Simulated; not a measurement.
The numbers below are computed, except where a source is named.
Coulomb parameter of the 6d shell of the hassium ion Hs2+ in the model configuration [Rn] 5f14 6d5 7s1, as a second difference U = [E(n + 0.25) + E(n - 0.25) - 2 E(n)] / (0.25)^2 with all orbitals relaxed. "Bare": the charge of the atom changes with n. "Screened": the 7s shell takes up the change at fixed total charge, which measures U(6d,6d) + U(7s,7s) - 2 U(6d,7s). Code: a radial shooting solver on a logarithmic mesh with Libxc functionals. Model: scalar-relativistic Kohn-Sham, PBEsol, spin-unpolarised, spherical densities, point nucleus.

start: configuration [Rn] 5f14 6d5 7s1; E - E(n) (eV) 0.000
bare +0.25: configuration [Rn] 5f14 6d5.25 7s1; E - E(n) (eV) -5.439
bare -0.25: configuration [Rn] 5f14 6d4.75 7s1; E - E(n) (eV) 6.097
screened +0.25: configuration [Rn] 5f14 6d5.25 7s0.75; E - E(n) (eV) 0.245
screened -0.25: configuration [Rn] 5f14 6d4.75 7s1.25; E - E(n) (eV) -0.218

U(bare) = 10.537 eV, U(screened by 7s) = 0.436 eV, against the Slater integral F0(6d,6d) = 13.032 eV with frozen orbitals.

Run times: 5 timed runs behind this took 0.26 to 0.27 s of wall time each (median 0.26 s), on one thread (processor not recorded).
